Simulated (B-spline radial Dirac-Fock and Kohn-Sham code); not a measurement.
Scattering functions of Cd²⁸⁺

System: Cd²⁸⁺ in the configuration [Ar] 3d2.

Method: Dirac-Fock orbitals of the configuration average with a finite nucleus. Computed with a radial B-spline solver. f₀ is the Fourier transform of the spherical electron density, S the Waller-Hartree incoherent function, and s = sin θ/λ.

| s (Å⁻¹) | f₀ | S |
| --- | --- | --- |
| 0 | 20.000 | 0.000 |
| 0.04 | 19.985 | 0.016 |
| 0.05 | 19.976 | 0.024 |
| 0.06 | 19.965 | 0.035 |
| 0.08 | 19.939 | 0.062 |
| 0.1 | 19.904 | 0.097 |
| 0.13 | 19.838 | 0.164 |
| 0.17 | 19.725 | 0.278 |
| 0.21 | 19.583 | 0.421 |
| 0.28 | 19.267 | 0.735 |
| 0.36 | 18.811 | 1.183 |
| 0.46 | 18.114 | 1.854 |
| 0.59 | 17.042 | 2.856 |
| 0.77 | 15.364 | 4.360 |
| 0.99 | 13.235 | 6.177 |
| 1.27 | 10.771 | 8.221 |
| 1.64 | 8.337 | 10.340 |
| 2.12 | 6.506 | 12.293 |
| 2.73 | 5.290 | 14.011 |
| 3.52 | 4.110 | 15.610 |
| 4.54 | 2.800 | 16.994 |
| 5.86 | 1.784 | 18.005 |
| 7.56 | 1.263 | 18.707 |

f₀ starts at the number of electrons, 20, and has fallen to half at s ≈ 1.39 Å⁻¹. The sum of ⟨r²⟩ over the electrons is 1.305 bohr².
